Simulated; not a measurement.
Computed with an electronic-structure code on PBE0-D4/def2-TZVP structures; ΔE is electronic, products minus reactants. CCSD(T)/CBS is the MP2 limit (def2-TZVPP, def2-QZVPP) plus CCSD(T) − MP2 in def2-TZVPP, frozen cores. Functionals use def2-TZVPP. B3LYP here is the variant with VWN-RPA as its local correlation; programs differ in this. Each species was taken in one conformer, which may not be the lowest.

Consider the redistribution: `F[SiH2]N[SiH2]Cl` + `FCNC[SiH3]` → `F[SiH2]NC[SiH3]` + `FCN[SiH2]Cl`.

`F[SiH2]N[SiH2]Cl`:

Z-matrix (Å, degrees):
```
Si
N 1 1.713
F 1 1.598 2 112.4
H 1 1.479 2 109.3 3 117.5
H 1 1.478 2 107.9 3 -118.1
Si 2 1.716 1 128.2 3 91.8
H 2 1.012 1 115.8 3 -78.8
Cl 6 2.058 2 112.8 1 -95.8
H 6 1.477 2 107.7 1 22.8
H 6 1.479 2 109.9 1 146.2
```

`FCNC[SiH3]`:

Cartesian coordinates in Å:
```
F -1.512 1.421 1.733
C -0.608 0.353 1.887
N -0.349 -0.335 0.695
C 0.286 0.426 -0.370
Si 0.716 -0.681 -1.832
H 0.313 0.796 2.274
H -1.053 -0.320 2.622
H -1.159 -0.846 0.373
H 1.223 0.844 0.016
H -0.317 1.280 -0.711
H 1.217 0.148 -2.959
H -0.507 -1.408 -2.274
H 1.750 -1.679 -1.453
```

`F[SiH2]NC[SiH3]`:

```xyz
13

F    -1.088   -2.298    1.030
Si    0.353   -1.652    0.749
N     0.482   -0.821   -0.724
C    -0.088    0.467   -1.081
Si   -0.390    1.689    0.329
H     0.579   -0.704    1.863
H     1.316   -2.775    0.703
H     0.752   -1.367   -1.528
H    -1.047    0.360   -1.609
H     0.582    0.990   -1.775
H     0.868    2.017    1.047
H    -0.930    2.921   -0.306
H    -1.388    1.172    1.302
```

`FCN[SiH2]Cl`:

Z-matrix (Å, degrees):
```
C
N 1 1.409
F 1 1.392 2 111.7
H 1 1.093 2 110.4 3 118.6
H 1 1.093 2 111.9 3 -118.7
Si 2 1.709 1 125.3 3 -100.3
H 2 1.008 1 114.8 3 79.5
Cl 6 2.064 2 113.0 1 -91.8
H 6 1.478 2 109.0 1 150.4
H 6 1.477 2 108.2 1 25.7
```

Task: Is it downhill or uphill in electronic energy at CCSD(T)/CBS, and by how much? (Estimate.)

Result: The calculation gave: Uphill: ΔE = +29.4 kJ/mol.

Task: What do these levels give: PBE0-D4, B3LYP-D4, ωB97X-V, SCS-MP2/def2-TZVPP, HF/CBS(def2), CCSD/CBS(def2)? (Best estimate.)

Result: the program gave: PBE0-D4 25.7, B3LYP-D4 25.7, ωB97X-V 27.6, SCS-MP2/def2-TZVPP 30.9, HF/CBS(def2) 33.9, CCSD/CBS(def2) 29.5 kJ/mol.

Largest T1 diagnostic among the species: 0.011.

In def2-TZVPP, CCSD(T) changes the Hartree–Fock value by −3.7 kJ/mol (the triples alone add −0.1 kJ/mol) and MP2 changes it by −3.1 kJ/mol. The D4 term adds −3.2 kJ/mol with B3LYP and −1.7 kJ/mol with PBE0; it sums over pairs of atoms, weighted by their polarisabilities, and B3LYP, whose exchange is more repulsive, gets the larger term.

Wall-clock times of runs on species here (10 to 13 atoms): PBE0-D4/def2-TZVPP single point (4 runs), 2.2 to 3.1 s each; B3LYP-D4/def2-TZVPP single point (4 runs), 3.4 to 4.5 s each; wB97X-V/def2-TZVPP single point (4 runs), 4.9 to 8 s each; PBE0-D4/def2-TZVP relaxation (4 runs), 19 to 36 s each; PBE0-D4/def2-TZVP vibrational analysis (3 runs), 76 s to 6.8 min each; CCSD(T)/def2-TZVPP single point (4 runs), 86 s to 3.5 min each. They ran on 4 threads of various Arm Neoverse and Intel Xeon processors (where recorded). Some hosts were shared, and the program was a development build.
